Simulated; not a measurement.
The numbers below are computed, except where a source is named.
Correlation energies from several functionals, in hartree. Species: Fr4+ [Hg] 6p3; Ra+ [Rn] 7s1. Code: a radial shooting solver on a logarithmic mesh with Libxc functionals. Model: non-relativistic Kohn-Sham, PBE, spin-polarised, spherical densities, point nucleus. Every spin shell is full or empty, so the densities are truly spherical. Functionals are evaluated on that one density, not self-consistently.

functional,Fr4+,Ra+
PW92,-8.8839,-9.1478
PZ,-8.8909,-9.1586
Chachiyo,-8.7901,-9.0514
PBE,-5.2247,-5.4054
PBEsol,-5.8445,-6.0452
PW91,-5.6107,-5.7973
AM05,-8.3879,-8.6323
revTPSS,-5.2604,-5.4459
SCAN,-5.2518,-5.4393
r2SCAN,-5.2707,-5.4600
B95,-6.5364,-6.7369

Time and hardware: of two timed runs behind this, the shorter needed 0.33 s of wall time and the longer 0.34 s, on one thread (processor not recorded).
